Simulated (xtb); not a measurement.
O₂Si, charge +1, sextet, geometry from GFN2-xTB of the parent state (a state made from the parent by changing its charge; the spin is typed, not shown lowest).

The xtb input:
```
$ xtb mol.xyz --gfn 0 --chrg 1 --uhf 5 --json

# file mol.xyz
3

O     -1.48961561     0.17688023    -0.04245102
Si    -0.00491603    -0.05453814     0.03992787
O      1.49821866    -0.08143848    -0.02742276
```

Question: What is the computed total energy (xtb with GFN0-xTB)?

Answer: -5.9883 Eh

Question: What is the computed partial charges in atom order (GFN0-xTB)?

Answer: O1 -0.03, Si2 1.05, O3 -0.03
